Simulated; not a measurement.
Born–Oppenheimer molecular dynamics of C₃H₈OSi (13 atoms, charge 0, multiplicity 1). It starts from a relaxed structure.

Computed with UKS LDA/STO-3G.

```yaml
ensemble: NVT, Nosé–Hoover chain
time_step: 1 fs
steps_asked: 340
set_temperature: 400 K
thermostat: time constant 100 fs, chain length 3 (defaults)
seed: 325643
```

First frame:

```xyz
13
Properties=species:S:1:pos:R:3
C -1.864 0.357 0.307
Si -0.105 -0.218 0.435
O 0.104 -1.095 1.883
C 0.873 -0.575 -1.075
C 1.252 0.755 -0.324
H -2.129 1.020 1.143
H -2.562 -0.492 0.314
H -2.011 0.913 -0.629
H 1.097 -1.359 1.850
H 0.426 -0.450 -2.067
H 1.652 -1.346 -1.077
H 1.034 1.684 -0.863
H 2.255 0.771 0.117
```

(1) What does the run give?

(2) What happens to the structure?

(3) How do temperature and energy run in time?

Results:

(1) All steps were run.

| Property | Result |
| --- | --- |
| steps done | 340 |
| time covered | 340 fs |
| mean temperature over the second half | 366 K |
| spread of the potential energy over the second half | 9.0 meV per atom |
| mean potential energy of the second half above the start | 39.5 meV per atom |

The conserved energy stayed within 2.1 meV per atom of its start (net change 2 meV per atom), so the integration is sound. A run of 0.34 ps of so small a system gives no equilibrium averages. Limits of this set-up: minimal basis.

(2) The same pairs are bonded in the first frame and the last. Pairs count as bonded within 1.25 times the sum of covalent radii (0.12 Å more for H–H). This is one draw of velocities; another would differ in detail.

(3) 
| time (fs) | T (K) | potential energy less start (eV) | conserved less start (meV/atom) |
| --- | --- | --- | --- |
| 0 | 400 | 0.000 | 0.00 |
| 29 | 257 | 0.219 | 0.34 |
| 58 | 222 | 0.314 | 0.93 |
| 87 | 255 | 0.337 | 1.18 |
| 116 | 295 | 0.358 | 1.55 |
| 145 | 342 | 0.355 | 1.35 |
| 174 | 298 | 0.463 | 1.04 |
| 203 | 359 | 0.422 | 1.10 |
| 232 | 376 | 0.451 | 1.37 |
| 261 | 415 | 0.452 | 1.50 |
| 290 | 379 | 0.566 | 1.61 |
| 319 | 368 | 0.640 | 1.64 |

Time of the run: 13 min on 1 thread of Arm Neoverse V1, on a shared host, peak memory 0.1 GiB.
